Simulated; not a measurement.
A geometry optimisation of C6H3ClHf with PBE0-D4/def2-SVP

The starting geometry of this gas-phase triplet was optimised with GFN2-xTB as a singlet.

```xyz
11

C     2.9250   -0.8131   -1.3690
C     1.9641   -0.3050   -0.8403
C    -0.3461   -0.3677    2.0992
C    -0.6260   -0.9117    3.1418
C    -1.6039    0.7300   -1.2435
C    -2.5552    0.7720   -1.9882
Cl    0.7589    2.8629    0.6582
Hf    0.1654    0.6234    0.1438
H     3.7688   -1.2509   -1.8301
H    -0.8694   -1.3804    4.0570
H    -3.3863    0.8174   -2.6389
```

**Question.** Predict what it relaxes into with PBE0-D4/def2-SVP.

**Answer.** A new bond forms, giving a structure given below by its coordinates. Contacts that close: C3–C5 (3.74 → 1.63 Å).

The energy falls by 1.64 eV over 32 steps:

```csv
step,E − E(last) (eV)
1,1.641
4,0.884
8,0.880
11,0.874
15,0.665
18,0.169
22,0.005
25,0.001
29,0.000
32,0.000
```

Final geometry (Å):

```xyz
11

C     3.1144   -0.8271   -1.4768
C     2.2587   -0.1328   -0.9350
C    -0.7642   -0.0588    1.2064
C    -1.3356   -0.7249    2.1128
C    -1.3211    0.4239   -0.2450
C    -2.4967    0.1735   -0.6911
Cl    1.1134    3.3098    0.6512
Hf    0.7101    1.0647    0.0439
H     3.8641   -1.4368   -1.9528
H    -1.7118   -1.2807    2.9549
H    -3.2361    0.2658   -1.4783
```

No frequencies were run, so the end isn't proven a minimum. Open shells are spin-unrestricted. The triplet needn't be the ground state. Atoms past krypton carry core potentials, without spin–orbit terms. Run with an electronic-structure code, 11 min on 2 threads of Arm Neoverse V1, on a shared host.
